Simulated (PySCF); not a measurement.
# Shieldings and the share of exact exchange

Molecule: SMILES F[CH]([GeH3])[GeH3], CH7FGe2.

Atom-mapped SMILES (the numbers label the heavy atoms): `[F:1][CH:2]([GeH3:3])[GeH3:4]` (H(Xn): hydrogen on atom n).

GIAO shieldings (ppm, equivalent atoms averaged) in PySCF 2.14 on the PBE0-D3(BJ)/def2-SVP geometry, basis pcSseg-2, gas phase, non-relativistic:

```csv
functional,exact exchange (%),σ(F1),σ(C2),σ(Ge3/Ge4)
BLYP,0,426.5,81.9,1477.4
BP86,0,430.8,88.6,1494.3
PBE,0,430.0,88.9,1505.0
B3LYP,20,445.1,91.3,1518.7
mPW1PW91,25,452.2,99.1,1547.5
BHandHLYP,50,467.4,103.2,1580.0
HF,100,497.0,121.0,1678.0
```

**Question.** Fit each shielding as a line in the percentage of exact exchange.

**Answer.** σ(F1) = 430.7 + 0.69 x (rms 2.6 ppm); σ(C2) = 86.7 + 0.34 x (rms 2.7 ppm); σ(Ge3/Ge4) = 1491.4 + 1.85 x (rms 9.2 ppm). The functionals also differ in their semilocal parts, which the line can't hold; Hartree–Fock has no correlation at all.

**Question.** What does the line predict for PBE0 (25 %), and what does the run give?

**Answer.** σ(F1): 447.9 predicted, 452.0 computed; σ(C2): 95.2 predicted, 100.0 computed; σ(Ge3/Ge4): 1537.7 predicted, 1554.9 computed ppm.

Timing: 8 timed runs behind this (inputs of 11 atoms) took 62 s to 1.7 min of wall time each (median 84 s), on one thread of Arm Neoverse N1. Among them: HF/pcSseg-2 NMR shielding, 62 s; BHandHLYP/pcSseg-2 NMR shielding, 83 s; BLYP/pcSseg-2 NMR shielding, 1.7 min; PBE/pcSseg-2 NMR shielding, 1.7 min. Each time covers all that its run computed. The hosts were shared with other jobs.
